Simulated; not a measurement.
Reactions of `[NH2][Al]([SiH3])[CH2][SiH3]`.

Program: an electronic-structure code. Geometries: PBE0-D4/def2-TZVP. ΔE: electronic, gas phase. CBS: MP2 limit from def2 TZ/QZ plus the TZ coupled-cluster correction, frozen cores. This one scheme is used for every species. DFT in def2-TZVPP. For Ge outer-core shells are correlated without core-valence functions, which leaves a few kJ/mol of doubt a bond. Scalar relativity is left out up to krypton. Each species was taken in one conformer, which may not be the lowest.

| reaction | PBE0-D4 (kcal/mol) | MP2/CBS(def2) (kcal/mol) | ωB97X-V (kcal/mol) | CCSD(T)/CBS(def2) (kcal/mol) |
| --- | --- | --- | --- | --- |
| `[NH2][Al]([SiH3])[CH2][SiH3]` + `[SiH3]O[SiH2][SiH3]` → `[SiH3][CH2][AlH][SiH3]` + `N[SiH2]O[SiH2][SiH3]` | 8.0 | 9.0 | 8.1 | 8.9 |
| `[NH2][Al]([SiH3])[CH2][SiH3]` + `C=CN[SiH2]Cl` → `C=CN([SiH3])[SiH2]Cl` + `[NH2][AlH][CH2][SiH3]` | -2.9 | -9.8 | -6.2 | -7.0 |
| `[NH2][Al]([SiH3])[CH2][SiH3]` + `NB(O)Cl` → `NB(Cl)O[SiH3]` + `[NH2][AlH][CH2][SiH3]` | -12.7 | -19.3 | -16.9 | -17.2 |
| `[NH2][Al]([SiH3])[CH2][SiH3]` + `O[Si]O` → `O[Si]O[SiH3]` + `[NH2][AlH][CH2][SiH3]` | -16.7 | -23.0 | -20.8 | -20.9 |
| `[NH2][Al]([SiH3])[CH2][SiH3]` + `[SiH3][SiH2][GeH2][SiH2][SiH3]` → `[SiH3][SiH2][SiH2][GeH2][SiH2][SiH3]` + `[NH2][AlH][CH2][SiH3]` | -0.4 | -1.3 | -0.5 | -0.5 |
| `[NH2][Al]([SiH3])[CH2][SiH3]` + `B[SiH2]F` → `F[SiH2]BC[SiH3]` + `[NH2][AlH][SiH3]` | -3.7 | -2.3 | -2.9 | -2.4 |
| `[NH2][Al]([SiH3])[CH2][SiH3]` + `O[SiH2]S` → `[SiH3]O[SiH2]S` + `[NH2][AlH][CH2][SiH3]` | -18.0 | -24.6 | -22.2 | -22.4 |
| `[NH2][Al]([SiH3])[CH2][SiH3]` + `[OH][Zn][O][SiH3]` → `[SiH3][O][Zn][O][SiH3]` + `[NH2][AlH][CH2][SiH3]` | -18.7 | -25.1 | -23.1 | -23.2 |

Largest T1 diagnostic: 0.016, for `[OH][Zn][O][SiH3]`.

Wall times of runs on species here (5 to 20 atoms): PBE0-D4/def2-TZVPP single point (20 runs), 0.6 to 6 s each on 2 to 4 threads, plus one NVIDIA H100 GPU for 6 of the runs; PBE0-D4/def2-TZVP vibrational analysis (13 runs), 16 s to 2.7 min each on 2 to 4 threads, plus one NVIDIA H100 GPU for one of the runs. They ran on various AMD EPYC, Arm Neoverse and Intel Xeon processors (where recorded). Some hosts and some GPUs were shared, so the times are rough. The program was a development build.
